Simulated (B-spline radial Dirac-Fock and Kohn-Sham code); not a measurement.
Scattering functions of Th¹⁶⁺

System: thorium as Th¹⁶⁺ in the configuration 1s2 2s2 2p6 3s2 3p6 3d10 4s2 4p6 4d10 4f14 5s2 5p6 5d6.

The computed values come from an atomic code on a B-spline grid: Dirac-Fock densities. f₀ is the Fourier transform of the spherical electron density, S the Waller-Hartree incoherent function, and s = sin θ/λ. The electron scattering factor follows from the Mott-Bethe formula f_e = 0.023934 Å⁻¹·(Z − f₀)/s².

```csv
s (Å⁻¹),f₀,S,f_e (Å)
0,74.000,0.000,–
0.05,73.723,0.236,155.834
0.1,72.903,0.921,40.919
0.15,71.581,1.993,19.593
0.2,69.816,3.364,12.077
0.25,67.685,4.939,8.545
0.3,65.274,6.628,6.575
0.35,62.672,8.362,5.339
0.4,59.964,10.095,4.493
0.45,57.225,11.801,3.874
0.5,54.521,13.471,3.397
0.6,49.401,16.699,2.699
0.7,44.834,19.778,2.206
0.8,40.867,22.676,1.837
0.9,37.437,25.349,1.553
1,34.438,27.769,1.330
1.1,31.772,29.947,1.152
1.2,29.367,31.921,1.008
1.4,25.191,35.437,0.791
1.6,21.789,38.583,0.638
1.8,19.128,41.475,0.524
2,17.126,44.153,0.436
2.5,14.016,49.950,0.291
3,11.969,54.373,0.208
3.5,10.103,57.599,0.156
4,8.421,60.020,0.122
5,6.107,63.510,0.080
6,4.982,65.936,0.057
```

f₀ starts at the number of electrons, 74, and has fallen to half at s ≈ 0.91 Å⁻¹. The sum of ⟨r²⟩ over the electrons is 15.12 bohr². For an ion f_e diverges as s goes to zero, because of the net charge.
